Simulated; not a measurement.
The input:
Input:
```yaml
crystal:
  periodic: [false, false, false]
  atoms:
    - {symbol: P, position_ang: [0.00000000, 0.00000000, -2.56072874]}
    - {symbol: P, position_ang: [0.00000000, 0.00000000, 0.98489567]}
basis:
  gaussian:
    orbitals: aug-cc-pVDZ
hamiltonian:
  xc: hf
total_charge: 1
magnetization: {spin_polarized: true, initial_magnetization: 1}
scf: {lower_state_search: off}
```

Problem. Estimate the number of basis functions that the program with HF/aug-cc-pVDZ returns for this input.

Solution. 54

Problem. The input is P2+ with its bond stretched by a factor of 1.8, run as an unrestricted doublet with the search for a lower state off. What is the computed total energy (HF/aug-cc-pVDZ)?

Solution. -681.0718 Eh. This is the solution that the run converged on; its stability wasn't checked, so a lower one may exist.

Problem. What is the computed <S^2> (HF/aug-cc-pVDZ)?

Solution. 2.767, far above the value for a pure doublet. The unrestricted solution is strongly spin-contaminated, so the energy above isn't that of a pure doublet state.
